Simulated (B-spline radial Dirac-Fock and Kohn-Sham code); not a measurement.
## Cm⁶⁺ 5d5/2: cross section and angular parameters

System: curium as Cm⁶⁺ in the configuration [Rn] 5f4; threshold 207.3 eV (orbital energy of the model). These are calculated numbers from a B-spline atomic structure program; the model is Dirac-Hartree-Slater photoionisation with a Latter tail; cross sections with all multipoles, angular parameters from the dipole term and its interference with E2.

Input of the calculation (task.json; shells as n, l, electrons):

```json
{"items": [{
  "Z": 96,
  "q": 6,
  "cfg": [[1, 0, 2], [2, 0, 2], [2, 1, 6], [3, 0, 2], [3, 1, 6], [3, 2, 10], [4, 0, 2], [4, 1, 6], [4, 2, 10], [4, 3, 14], [5, 0, 2], [5, 1, 6], [5, 2, 10], [5, 3, 4], [6, 0, 2], [6, 1, 6]],
  "A": 247,
  "rrms": 5.8153,
  "do": "xps",
  "hv": [94.6, 110.0, 127.0, 139.0, 150, 162.0, 279.0, 300, 328.0, 400, 473.0, 549.0, 600, 627.0, 637.0, 987.0, 1230.0, 1253.6, 1770.0, 2000.0, 2200.0, 2600.0, 4330.0, 5100.0, 5414.7, 6330.0, 7770.0, 8500.0, 9251.7, 12000]
}]}
```

Launch: `python xray2_run.py task.json out`

For linearly polarised light dσ/dΩ = σ/(4π) [1 + β P₂(cos θ) + (δ + γ cos²θ) sin θ cos φ], with θ from the polarisation vector and φ the angle between the beam and the projection of the electron momentum on the plane normal to the polarisation.

```
hν (eV)  σ (kb)       β       γ       δ
    279     177  -0.290   0.453  -0.082
    300     167  -0.610   0.337  -0.075
    328     164  -0.749   0.111  -0.030
    400     167  -0.479  -0.107   0.060
    473     167  -0.108  -0.026   0.083
    549     162   0.197   0.096   0.078
    600     156   0.360   0.161   0.070
    627     153   0.434   0.188   0.065
    637     151   0.459   0.196   0.063
    987     102   0.981   0.231   0.018
   1230    76.6   1.143   0.149   0.006
 1253.6    74.6   1.154   0.140   0.005
   1770    43.5   1.315   0.003   0.001
   2000    35.1   1.352  -0.029   0.003
   2200    29.5   1.374  -0.043   0.005
   2600    21.4   1.403  -0.041   0.010
   4330    7.07   1.412   0.184   0.035
   5100    4.77   1.395   0.322   0.046
 5414.7    4.11   1.387   0.380   0.051
   6330    2.76   1.361   0.548   0.064
   7770       ?       ?       ?       ?
   8500    1.24   1.295   0.920   0.098
 9251.7   0.979   1.272   1.037   0.109
  12000   0.457   1.193   1.412   0.152
```

Task: Give the values at 7770 eV.

Result: σ = 1.60 kb, β = 1.317, γ = 0.800, δ = 0.086.
